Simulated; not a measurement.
A nudged elastic band was laid between two geometries of C$_{2}$H$_{5}$BOS (10 atoms, charge 0, multiplicity 1).

All numbers below come from RKS PBE0-D4/def2-SVP.

| Quantity | Value |
| --- | --- |
| movable images | 5 |
| climbing image | yes |
| spring | 5.0 eV/Å² |
| optimiser | quadratic models (default) |
| start path | through a guess of the saddle point |
| force threshold | 0.05 eV/Å |
| iteration limit | 60 |
| end points | relaxed |

Image 0:

```xyz
10
Properties=species:S:1:pos:R:3
O -1.620 0.843 0.331
C -0.679 0.094 -0.326
C 0.322 -0.585 0.606
B 1.571 -0.036 -0.179
S 0.671 1.052 -1.271
H -2.254 1.192 -0.306
H -1.124 -0.598 -1.063
H 0.256 -0.109 1.600
H 0.182 -1.669 0.748
H 2.757 -0.236 -0.137
```

Image 6:

```xyz
10
Properties=species:S:1:pos:R:3
O -2.470 0.843 -0.151
C -0.002 0.071 -0.688
C 0.582 -0.647 0.496
B 1.914 0.009 -0.001
S 1.100 1.413 -0.793
H -1.879 0.480 -0.840
H -2.802 0.044 0.274
H 0.242 -0.117 1.399
H 0.396 -1.727 0.586
H 3.003 -0.421 -0.278
```

Question: What changes between the two ends?

Answer: Bonds broken: O1–C2, C2–H7. Bonds formed: O1–H7. C2H5BOS becomes C2H3BS + H2O.

Question: Give the energies along the band, and the barrier.

Answer: The run converged. The highest image is number 2 of 0 to 6, 3.56 eV above the first end and 0.34 eV above the last; the last end lies 3.21 eV above the first. The profile has 2 maxima (images 2, 5) with wells between them (image 3): this band takes more than one step, which may be the mechanism or a detour left from its start path. A structure lower than the last end lies on the path between it and the top, so the climb from that side starts below the end, which may itself be a saddle point or a shallow side well. Neighbouring images differ by up to 2.2 eV, so the band resolves the path poorly. A vibrational analysis at the climbing image gives one clearly imaginary mode, 1125i cm⁻¹: a first-order saddle point. The orbitals stay closed-shell, which can raise the energy where a bond breaks towards radicals; this wasn't checked here.

```
image  path coordinate (Å)  energy (eV)  O1–C2 (Å)  C2–H7 (Å)  O1–H7 (Å)
    0                 0.00         0.00       1.37       1.10       2.07
    1                 0.63         1.37       1.52       1.08       1.68
    2                 1.27         3.56       1.97       1.29       1.17
    3                 1.95         3.21       2.51       1.88       0.98
    4                 2.63         3.24       2.66       2.34       0.97
    5                 3.30         3.25       2.67       2.72       0.96
    6                 3.98         3.21       2.64       2.96       0.96
```

Question: What is the geometry of the highest image?

Answer: 
```xyz
10
Properties=species:S:1:pos:R:3:forces:R:3
O -2.043 0.573 0.182 -0.02 0.00 0.04
C -0.397 -0.192 -0.579 0.01 0.01 -0.01
C 0.453 -0.685 0.555 0.01 0.00 0.01
B 1.697 0.005 -0.121 0.01 -0.01 0.02
S 0.697 1.075 -1.178 -0.01 0.01 -0.02
H -2.120 1.401 -0.315 0.00 0.00 -0.01
H -1.689 -0.180 -0.637 0.01 0.00 -0.03
H 0.198 -0.112 1.463 0.00 0.00 0.00
H 0.402 -1.759 0.791 0.00 0.00 0.00
H 2.885 -0.177 -0.158 0.00 -0.01 0.00
```

The band took 19 iterations and about 6 core-minutes.

The run took 3.2 min on 2 threads of Arm Neoverse V2, on a shared host, peak memory 0.21 GiB.
